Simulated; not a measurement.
A set of 12 reactions (substitution), with CCSD(T)/CBS values in kJ/mol:

```json
{"reaction": "`OC(S)SS` + `[SiH3]S` → `OC(S)S[SiH3]` + `SS`", "ΔE": "21.4"}
{"reaction": "`C[CH](C)[Al]([Cl])[Cl]` + `O[Si]F` → `CC(C)O[Si]F` + `[Cl][AlH][Cl]`", "ΔE": "49.6"}
{"reaction": "`F[SiH2]C[SiH3]` + `NBO` → `NBOC[SiH2]F` + SiH₄", "ΔE": "120.9"}
{"reaction": "`O=C(O)c1ccc(Cl)cc1` + CH₃OH → `COc1ccc(C(=O)O)cc1` + HCl", "ΔE": "-12.9"}
{"reaction": "`CSC1C=N1` + CH₃NH₂ → `CNC1C=N1` + CH₃SH", "ΔE": "4.5"}
{"reaction": "`NC=C(O)O` + H–F → `N/C=C(\\O)F` + H₂O", "ΔE": "28.2"}
{"reaction": "`[SiH3]CN[SiH3]` + `O[SiH2]O` → `O[SiH2]OC[SiH3]` + `N[SiH3]`", "ΔE": "27.7"}
{"reaction": "`CC([SiH3])[AsH2]` + `C[O][GeH]([OH])[F]` → `C[O][GeH]([F])[O]C` + `[SiH3]C[AsH2]`", "ΔE": "50.3"}
{"reaction": "`CC([SiH3])Cl` + H–F → `CC(F)[SiH3]` + HCl", "ΔE": "37.9"}
{"reaction": "`C=C[CH2][AlH][F]` + `OB(O)O` → `C=CCOB(O)O` + `[F][AlH2]`", "ΔE": "97.2"}
{"reaction": "`N=C(Cl)[SiH2][SiH3]` + H–F → `N=C(F)Cl` + `[SiH3][SiH3]`", "ΔE": "57.1"}
{"reaction": "`BC1(C)CO1` + NH₃ → `CC1(N)CO1` + BH₃", "ΔE": "50.3"}
```

Calculated with an electronic-structure code (gas phase, PBE0-D4/def2-TZVP geometries, no zero-point term in ΔE). CBS: MP2 limit from def2 TZ/QZ plus the TZ coupled-cluster correction, frozen cores. This one scheme is used for every species. DFT in def2-TZVPP. B3LYP here is the variant with VWN-RPA as its local correlation; programs differ in this. For As, Ge outer-core shells are correlated without core-valence functions, which leaves a few kJ/mol of doubt a bond. Scalar relativity is left out up to krypton. Each species was taken in one conformer, which may not be the lowest.

Task: Give the mean, mean absolute and largest difference (level minus CCSD(T)/CBS, kJ/mol) for: r2SCAN-D4, B3LYP-D4, ωB97X-V, ωB97M-V, B2PLYP, r2SCAN, PBE0, B3LYP, HF/def2-TZVPP, MP2/def2-TZVPP, CCSD/def2-TZVPP, HF/def2-QZVPP, MP2/def2-QZVPP, SCS-MP2/def2-QZVPP. (Estimate.)

Result: the program gave:
```json
{"level": "r2SCAN-D4", "mean": "-3.2", "mean absolute": "7.1", "largest": "-25.2"}
{"level": "B3LYP-D4", "mean": "-6.7", "mean absolute": "6.8", "largest": "-16.5"}
{"level": "ωB97X-V", "mean": "-7.5", "mean absolute": "7.5", "largest": "-24.6"}
{"level": "ωB97M-V", "mean": "-3.9", "mean absolute": "4.4", "largest": "-19.1"}
{"level": "B2PLYP", "mean": "-5.4", "mean absolute": "5.5", "largest": "-19.4"}
{"level": "r2SCAN", "mean": "-3.5", "mean absolute": "7.4", "largest": "-27.6"}
{"level": "PBE0", "mean": "-2.8", "mean absolute": "5.2", "largest": "-25.5"}
{"level": "B3LYP", "mean": "-9.6", "mean absolute": "9.6", "largest": "-29.7"}
{"level": "HF/def2-TZVPP", "mean": "-16.7", "mean absolute": "16.7", "largest": "-35.1"}
{"level": "MP2/def2-TZVPP", "mean": "4.2", "mean absolute": "4.5", "largest": "9.1"}
{"level": "CCSD/def2-TZVPP", "mean": "-4.9", "mean absolute": "4.9", "largest": "-13.0"}
{"level": "HF/def2-QZVPP", "mean": "-16.9", "mean absolute": "16.9", "largest": "-34.2"}
{"level": "MP2/def2-QZVPP", "mean": "6.0", "mean absolute": "6.0", "largest": "10.6"}
{"level": "SCS-MP2/def2-QZVPP", "mean": "-0.2", "mean absolute": "1.9", "largest": "5.3"}
```

The largest T1 diagnostic in the set is 0.015, for `O[Si]F` (customary mark 0.02).

CCSD(T)/CBS is a level of theory with its own doubt, and the functionals carry their triple-zeta basis error, so these figures describe this set and don't rank the functionals.

Wall times of runs on species here (2 to 19 atoms): PBE0-D4/def2-TZVPP single point (45 runs), 0.15 to 8.5 s each on 2 to 4 threads, plus one NVIDIA H100 GPU for 5 of the runs; r2SCAN-D4/def2-TZVPP single point (45 runs), 0.45 to 12 s each on 2 to 4 threads, plus one NVIDIA H100 GPU for 5 of the runs; B97M-V/def2-TZVPP single point (36 runs), 0.45 to 16 s each on 2 to 4 threads, plus one NVIDIA H100 GPU for 2 of the runs; CCSD(T)/def2-QZVPP single point (15 runs), 0.75 to 87 s each on 2 to 4 threads, plus one NVIDIA H100 GPU for 3 of the runs; MP2/def2-QZVPP single point (30 runs), 4.1 to 83 s each on 2 to 4 threads, plus one NVIDIA H100 GPU for 6 of the runs; PBE0-D4/def2-TZVP vibrational analysis (35 runs), 0.8 s to 6 min each on 2 to 4 threads, plus one NVIDIA H100 GPU for one of the runs. They ran on various AMD EPYC, Arm Neoverse and Intel Xeon processors (where recorded). Some hosts and some GPUs were shared, and the program was a development build.
